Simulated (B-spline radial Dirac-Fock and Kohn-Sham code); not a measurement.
**Binding energies of Bk⁵²⁺**

System: the Bk⁵²⁺ ion in the configuration [Kr] 4d9; nuclear rms radius 5.8153 fm (A = 247).

Input file task.json (cfg lists n, l and occupation; rrms is the nuclear radius in fm):

```json
{"items": [{
  "Z": 97,
  "q": 52,
  "cfg": [[1, 0, 2], [2, 0, 2], [2, 1, 6], [3, 0, 2], [3, 1, 6], [3, 2, 10], [4, 0, 2], [4, 1, 6], [4, 2, 9]],
  "A": 247,
  "rrms": 5.8153,
  "do": ["binding"]
}]}
```

Launch: `python xray_run.py task.json out`

The computed values come from an atomic code on a B-spline grid: multi-electron Dirac-Fock with separately optimised hole states, Breit and Lamb-shift corrections added in first order. No correlation. Energies are counted from the vacuum level. Subshells whose hole state is unreliable or did not converge are left out.

All terms are in eV, carry their sign (relaxation lowers the binding energy) and add up to the binding energy; ⟨r⟩ is the mean radius of the orbital in the initial state.

| subshell | −ε (Koopmans) | relaxation | Breit | self-energy | vacuum polarisation | binding energy | ⟨r⟩ (bohr) |
| --- | --- | --- | --- | --- | --- | --- | --- |
| K (1s) | 135175.4 | -76.44 | -579.99 | -424.98 | 115.03 | 134209.0 | 0.013 |
| L1 (2s) | 28085.5 | -33.12 | -75.65 | -72.17 | 19.01 | 27923.6 | 0.052 |
| L2 (2p1/2) | 27197.0 | -39.20 | -124.20 | -8.36 | 2.73 | 27027.9 | 0.042 |
| L3 (2p3/2) | 22195.4 | -32.22 | -64.30 | -6.76 | -0.53 | 22091.6 | 0.053 |
| M1 (3s) | 9194.3 | -10.02 | -16.44 | -17.29 | 4.57 | 9155.1 | 0.135 |
| M2 (3p1/2) | 8794.9 | -11.29 | -26.72 | -2.50 | 0.74 | 8755.1 | 0.126 |
| M3 (3p3/2) | 7592.5 | -8.97 | -13.40 | -1.93 | -0.16 | 7568.0 | 0.145 |
| M4 (3d3/2) | 6981.2 | -11.45 | -11.77 | 0.99 | -0.19 | 6958.8 | 0.125 |
| N1 (4s) | 4086.1 | -1.77 | -5.14 | -5.45 | 1.45 | 4075.2 | 0.276 |
| N2 (4p1/2) | 3901.3 | -1.95 | -8.15 | -0.77 | 0.24 | 3890.6 | 0.272 |
| N3 (4p3/2) | 3519.2 | -1.51 | -3.96 | -0.62 | -0.05 | ? | 0.300 |
| N4,5 (4d) | 3191.2 | -1.65 | -2.67 | 0.18 | -0.06 | 3187.0 | 0.296 |

**Question.** Which binding energy belongs in the row of N3 (4p3/2)?

**Answer.** 3513.1 eV, the sum of the terms in that row (to rounding).

For the deepest level, K (1s), the Breit terms make up -0.432 % of the binding energy, QED -0.231 % and orbital relaxation -0.057 %.

Spin-orbit splittings: 2p 4936.3 eV, 3p 1187.1 eV, 4p 377.5 eV.

Going to the tabulated ground configuration of the next ion removes an electron from N4,5 (4d), computed at 3187.0 eV. NIST lists 3154 ± 4 eV as the ionisation energy of this species (theoretical), -33.04 eV from the computed value. Where a p, d or f shell is open in either ion the computed value averages over both j values and all terms, while the table refers to the lowest levels; that difference holds spin-orbit splitting (largest in heavy or highly charged ions), term energies where several electrons share open shells, and correlation, and it can reach 10 % or more.
